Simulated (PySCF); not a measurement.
## Ionisation energy of Sg⁹³⁺ by level of theory

Sg⁹³⁺ [Ne] 3s2 3p1 (2P) → Sg⁹⁴⁺ [Ne] 3s2 (1S), as a difference of total energies. Computed with PySCF 2.14 in an even-tempered Gaussian basis (16 s from 38 bohr⁻², ratio 2.5; 13 p from 49 bohr⁻², ratio 2.5; 4 d from 180 bohr⁻², ratio 2.7; 4 f from 280 bohr⁻², ratio 2.7), with the spin-free X2C one-electron Hamiltonian (Gaussian nucleus). Correlated levels: outer shells: 1s2 frozen; virtual orbitals above 40 to 60 times the deepest correlated orbital energy dropped. The calculations carry no spin-orbit coupling.

```
                method  ionisation energy (eV)
                   UHF                 15217.4
                   LDA                 15217.4
                   PBE                 15221.3
                r2SCAN                 15221.0
                 M06-L                 15218.3
    MP2 (outer shells)                 15218.4
SCS-MP2 (outer shells)                 15218.3
```

Task: Estimate what B2PLYP gives.

Result: 15220.9 eV, closest to r2SCAN among the rows shown.

Task: Estimate what PBE0 gives.

Result: 15220.7 eV, closest to r2SCAN among the rows shown.

A first-order spin-orbit estimate (lowest level to lowest level, LS coupling) adds 1237.8 eV.

Breit and QED terms and the two-electron picture change are absent.

First order in ζ underestimates the shift of j = l − 1/2 levels at high Z.

For comparison: 16800 ± 400 eV (theoretical estimate listed by NIST; NIST Atomic Spectra Database, ionization energies).
